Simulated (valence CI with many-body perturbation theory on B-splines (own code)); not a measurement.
Results of a calculation; reference values are marked as such.
# Hyperfine factors and g values of Ts⁸⁶⁺

Method: configuration interaction combined with many-body perturbation theory (CI+MBPT): three valence electrons over a frozen Dirac-Fock core [Ar] 3d10, a basis of 11 s, 11 p, 10 d, 8 f, 5 g, 2 h functions for each j, with the one-electron correlation potential Σ1 (screened to all orders), the two-electron term Σ2, the three-electron term Σ3, Breit, model QED; selected single and double excitations, second order for the rest, scaled by the run's own slope (own B-spline code, finite nucleus).

No measured spectrum was set against this ion. As an estimate, large intervals hold to a few tenths of a per cent, small ones and those within an open d or f shell to about a per cent. The list stops below the first excitations out of the core. The start configuration was taken from a lighter ion of the sequence.

A/g_I is the dipole constant over the nuclear g factor μ/I (μ in nuclear magnetons, uniformly magnetised nucleus), B/Q the quadrupole constant per barn. Both hold the static response of the core; the bare values leave it out. Large factors of s and p1/2 electrons are usually good to 5 to 10 %; those of open d and f shells near neutrality can be off by tens of per cent, and small factors of p3/2, d and f electrons come from cancelling terms and can be off by a factor of two or in sign, in half-filled shells by more. B is blank for J = 1/2, where it vanishes, and for nearly pure S terms. Energies count from the lowest level.

Levels are named by their leading jj configuration (3d3/2^4 stands for four electrons in 3d with j = 3/2), which in mixed levels can hold well under half, so a name can repeat and another be missing. Letters in brackets count levels of one name in rising energy.

| Level | E (eV) | g | A/g_I (MHz) | A/g_I bare | B/Q (MHz/b) | B/Q bare |
| --- | --- | --- | --- | --- | --- | --- |
| (4s^2 4p1/2) J=1/2 | 0.0 | 0.640 | 1.47e+07 | 1.44e+07 |  |  |
| (4s 4p1/2^2) J=1/2 | 221.3 | 2.007 | 3.08e+07 | 3.01e+07 |  |  |
| (4s^2 4p3/2) J=3/2 | 1261.1 | 1.317 | 361000 | 346000 | 911000 | 892000 |
| (4s 4p1/2 4p3/2) J=3/2 [a] | 1453.7 | 1.601 | 5030000 | 4900000 | 756000 | 740000 |
| (4s 4p1/2 4p3/2) J=5/2 | 1471.0 | 1.318 | 9320000 | 9090000 | 837000 | 819000 |
| (4s 4p1/2 4p3/2) J=3/2 [b] | 1491.2 | 1.022 | 1730000 | 1690000 | 394000 | 386000 |
| (4s 4p1/2 4p3/2) J=1/2 | 1494.4 | 1.308 | -1.45e+07 | -1.42e+07 |  |  |
| (4s^2 4d3/2) J=3/2 | 1590.3 | 0.791 | 162000 | 163000 | 183000 | 180000 |
| (4p1/2^2 4p3/2) J=3/2 | 1712.2 | 1.304 | 496000 | 472000 | 863000 | 845000 |
| (4s 4p1/2 4d3/2) J=3/2 [a] | 1766.2 | 0.514 | -1780000 | -1740000 | 165000 | 163000 |
| (4s 4p1/2 4d3/2) J=5/2 | 1783.6 | 1.001 | 9210000 | 8990000 | 140000 | 138000 |
| (4s^2 4d5/2) J=5/2 | 1801.4 | 1.186 | 98000 | 98000 | 158000 | 154000 |
| (4s 4p1/2 4d3/2) J=1/2 | 1808.2 | 0.425 | -1.49e+07 | -1.45e+07 |  |  |
| (4s 4p1/2 4d3/2) J=3/2 [b] | 1813.4 | 1.218 | 7980000 | 7790000 | 110000 | 109000 |
| (4s 4p1/2 4d5/2) J=5/2 [a] | 1995.6 | 1.345 | 2300000 | 2250000 | 149000 | 145000 |
| (4s 4p1/2 4d5/2) J=7/2 | 2010.2 | 1.222 | 6510000 | 6360000 | 91800 | 88600 |
| (4p1/2^2 4d3/2) J=3/2 | 2019.2 | 0.780 | 188000 | 183000 | 176000 | 174000 |
| (4s 4p1/2 4d5/2) J=5/2 [b] | 2020.7 | 1.034 | 463000 | 457000 | 146000 | 142000 |
| (4s 4p1/2 4d5/2) J=3/2 | 2023.2 | 1.122 | -8910000 | -8690000 | 80700 | 78300 |
| (4s^2 4f5/2) J=5/2 | 2126.1 | 0.843 | 29200 | 36100 | 54500 | 48200 |
| (4s^2 4f7/2) J=7/2 | 2196.5 | 1.130 | 74200 | 75000 | 60000 | 48700 |
| (4p1/2^2 4d5/2) J=5/2 | 2246.6 | 1.182 | -20500 | -14000 | 133000 | 129000 |
| (4s 4p1/2 4f5/2) J=5/2 [a] | 2316.9 | 0.690 | -1490000 | -1450000 | 51200 | 45100 |
| (4s 4p1/2 4f5/2) J=7/2 | 2332.3 | 0.982 | 6490000 | 6340000 | 2680 | -2500 |
| (4s 4p1/2 4f5/2) J=5/2 [b] | 2341.6 | 1.057 | 4080000 | 3980000 | 74600 | 69300 |
| (4s 4p1/2 4f5/2) J=3/2 | 2342.2 | 0.650 | -9050000 | -8820000 | 10200 | 7070 |
| (4s 4p1/2 4f7/2) J=7/2 [a] | 2391.4 | 1.219 | 1200000 | 1170000 | 47800 | 36800 |
| (4s 4p1/2 4f7/2) J=9/2 | 2406.8 | 1.171 | 5080000 | 4970000 | -12000 | -21800 |
| (4s 4p1/2 4f7/2) J=7/2 [b] | 2411.5 | 1.045 | 338000 | 335000 | 90300 | 80000 |
| (4s 4p1/2 4f7/2) J=5/2 | 2414.4 | 1.068 | -6310000 | -6150000 | 16900 | 9020 |
| (4p1/2^2 4f5/2) J=5/2 | 2567.0 | 0.841 | 47800 | 50000 | 25500 | 19700 |
| (4p1/2^2 4f7/2) J=7/2 | 2642.0 | 1.129 | 17500 | 24100 | 21200 | 10600 |
| (4s 4p3/2^2) J=5/2 | 2723.8 | 1.444 | 6470000 | 6310000 | 81600 | 80000 |
| (4s 4p3/2^2) J=1/2 | 2754.8 | 1.962 | 3.09e+07 | 3.01e+07 |  |  |
| (4s 4p3/2^2) J=3/2 | 2759.5 | 1.186 | -5720000 | -5590000 | -63600 | -62400 |
| (4p1/2 4p3/2^2) J=3/2 | 2963.0 | 1.447 | -2370000 | -2330000 | 18300 | 18000 |
| (4p1/2 4p3/2^2) J=5/2 | 2965.7 | 1.179 | 3400000 | 3300000 | 14400 | 14100 |
| (4p1/2 4p3/2^2) J=1/2 | 2981.3 | 0.648 | 1.48e+07 | 1.45e+07 |  |  |
| (4s 4p3/2 4d3/2) J=3/2 [a] | 3044.3 | 1.253 | 2740000 | 2660000 | 9010 | 7990 |
| (4s 4p3/2 4d3/2) J=1/2 [a] | 3045.0 | 2.174 | 1.39e+07 | 1.35e+07 |  |  |

The calculation behind this needed 67 s of wall time on one thread of Arm Neoverse V1. The host was shared, so the time is rough.
